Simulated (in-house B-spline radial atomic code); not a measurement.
# OLYP excitations of Ts VI (Ts5+)

Method: OLYP. Computed with an all-electron radial atomic-structure program (B-spline basis): linear response of the closed shell [Rn] 5f14 6d10 7s2 with the functional's adiabatic kernel; scalar-relativistic (spin-free one-electron X2C), finite nucleus, no spin-orbit coupling, no double excitations, S, P, D and F terms only; shells from n = 5 respond. Only terms of natural parity with L up to 3 were computed.

The configuration is carried over from the isoelectronic series.

Spin-orbit coupling is strong here, so these LS terms don't match observed levels.

Command:
```bash
python run_td.py task.json out
```
Settings (radii: box in bohr, nucleus in fm):
```
Z                        117
electrons                112
configuration            [Rn] 5f14 6d10 7s2
hamiltonian              x2c
method                   optx,lyp
box_radius               16.35
rms_radius               6.1289
intervals                69
```

Time taken, with all properties: 5.2 s on 1 thread of Arm Neoverse N1 (shared host).

The lowest states, in the order of their Tamm-Dancoff energies; the method's threshold (minus the highest occupied level) is 71.57 eV. Labels give the largest channel, * marks a mixed state, and oscillator strengths are full-response dipole values. Semilocal kernels can invert the small singlet-triplet splittings of Rydberg terms. Energies in eV:

| state | full response | Tamm-Dancoff | oscillator strength |
| --- | --- | --- | --- |
| 7s → 7p 3P | 21.784 | 21.872 | - |
| 7s → 7p 1P | ? | ? | ? |
| 6d → 7p 3P | 31.18 | 31.23 | - |
| 6d → 7p 3F | 31.27 | 31.32 | - |
| 6d → 7p 1F | 32.02 | 32.03 | - |
| 6d → 7p 1P | 33.33 | 33.50 | 1.65 |
| 7s → 8s 3S | 38.34 | 38.35 | - |
| 7s → 6f 3F | ? | ? | - |
| 7s → 8s 1S | 38.93 | 38.98 | - |
| 7s → 7d 3D | 39.76 | 39.78 | - |
| 7s → 6f 1F | 40.02 | 40.04 | - |
| 7s → 7d 1D | 40.22 | 40.23 | - |
| 7s → 8p 3P | 46.11 | 46.14 | - |
| 7s → 8p 1P | 46.50 | 46.51 | 0.0325 |
| 6d → 8s 3D | 47.39 | 47.39 | - |
| 6d → 8s 1D | 47.62 | 47.63 | - |
| 6d → 6f 3P | 47.79 | 47.83 | - |
| 6d → 6f 3F | 48.28 | 48.31 | - |
| 6d → 7d 3S | 48.53 | 48.56 | - |
| 6d → 7d 3D | 48.90 | 48.91 | - |
| 6d → 7d 1D | 49.27 | 49.29 | - |
| 6d → 6f 1F | 49.44 | 49.47 | - |

Q: Where does 7s → 7p 1P lie?

A: At 24.362 eV in full response, 24.628 eV in Tamm-Dancoff, oscillator strength 1.38.

Q: Where does 7s → 6f 3F lie?

A: At 38.76 eV in full response, 38.82 eV in Tamm-Dancoff.

Q: How large is the singlet-triplet splitting of 7s → 7p (P terms) in Tamm-Dancoff?

A: 2.76 eV, from the unrounded values.

Q: What polarisabilities and dispersion coefficient does the method give?

A: Dipole 5.783 bohr³, quadrupole 10.94 bohr⁵, C6 41.19 hartree·bohr⁶ for two such species.
